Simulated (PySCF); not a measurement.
Working out the ionisation energy of At

At [Xe] 4f14 5d10 6s2 6p5 (2P) → At⁺ [Xe] 4f14 5d10 6s2 6p4 (3P). Calculation: PySCF 2.14, in aug-cc-pVTZ-DK3 (9s8p6d3f, 84 functions); the spin-free X2C one-electron Hamiltonian (Gaussian nucleus). Frozen: [Xe] 4f14 5d10. Energies in hartree (1 hartree = 27.21139 eV):

```csv
part,At (lower),At⁺ (upper)
UHF,-22864.634516,-22864.304340
CCSD correlation,-0.117019,-0.089798
(T),-0.003652,-0.002202
```

Question: What does Hartree-Fock give?

Answer: (-22864.304340) − (-22864.634516) = 0.330176 hartree = 8.985 eV.

Question: What do CCSD and CCSD(T) give?

Answer: The CCSD correlation energies differ by 0.027221 hartree = 0.741 eV and the triples by 0.001450 hartree = 0.039 eV, so CCSD gives 9.726 eV and CCSD(T) 9.765 eV.

Reference: 9.318 eV (measured; NIST Atomic Spectra Database, ionization energies), between the lowest levels; spin-orbit coupling is absent from the calculation.

What remains against the reference includes basis incompleteness, the frozen core and higher excitations.
